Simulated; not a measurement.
Np83+, 10 electrons, occupied as [Ne]. Method: non-relativistic Kohn-Sham, LDA (Slater exchange, Perdew-Wang correlation), spin-unpolarised, spherical densities, point nucleus; relativity is left out, which matters for an element this heavy; computed with a radial shooting solver on a logarithmic mesh with Libxc functionals.

Normalised radial functions P(r) = r R(r), r in bohr:

| r | 1s | 2s | 2p |
|---|---|---|---|
| 0.001547 | 2.3894 | 0.8118 | 0.0353 |
| 0.001875 | 2.8083 | 0.9530 | 0.0510 |
| 0.002272 | 3.2795 | 1.1108 | 0.0736 |
| 0.002753 | 3.8001 | 1.2834 | 0.1056 |
| 0.003336 | 4.3618 | 1.4667 | 0.1509 |
| 0.004042 | 4.9496 | 1.6535 | 0.2144 |
| 0.004897 | 5.5393 | 1.8319 | 0.3026 |
| 0.005934 | 6.0962 | 1.9847 | 0.4235 |
| 0.00719 | 6.5742 | 2.0879 | 0.5868 |
| 0.008711 | 6.9175 | 2.1105 | 0.8032 |
| 0.01056 | 7.0654 | 2.0154 | 1.0834 |
| 0.01269 | 6.9714 | 1.7767 | 1.4195 |
| 0.01537 | 6.5891 | 1.3385 | 1.8431 |
| 0.01863 | 5.9107 | 0.6848 | 2.3328 |
| 0.02257 | 4.9773 | -0.1783 | 2.8629 |
| 0.02735 | 3.8829 | -1.2003 | 3.3855 |
| 0.03314 | 2.7617 | -2.2742 | 3.8283 |
| 0.04015 | 1.7565 | -3.2392 | 4.1020 |
| 0.04865 | 0.9760 | -3.9080 | 4.1190 |
| 0.05895 | 0.4605 | -4.1205 | 3.8251 |
| 0.07142 | 0.1783 | -3.8143 | 3.2326 |
| 0.08654 | 0.0544 | -3.0737 | 2.4379 |
| 0.1049 | 0.0124 | -2.1193 | 1.6019 |
| 0.1271 | 0.0020 | -1.2196 | 0.8908 |
| 0.154 | 0.0002 | -0.5670 | 0.4047 |
| 0.1865 | 0.0000 | -0.2044 | 0.1440 |
| 0.226 | 0.0000 | -0.0543 | 0.0381 |

1s: eigenvalue -110972 eV, 0 radial nodes, <r> = 0.0163 bohr, 90 % of the charge inside 0.0289 bohr. 2s: eigenvalue -25631 eV, 1 radial node at r = 0.0218 bohr, <r> = 0.0670 bohr, 90 % of the charge inside 0.102 bohr. 2p: eigenvalue -25185 eV, 0 radial nodes, <r> = 0.0564 bohr, 90 % of the charge inside 0.0905 bohr.

Run time: the run behind this needed 0.03 s (wall time) on one thread (processor not recorded).
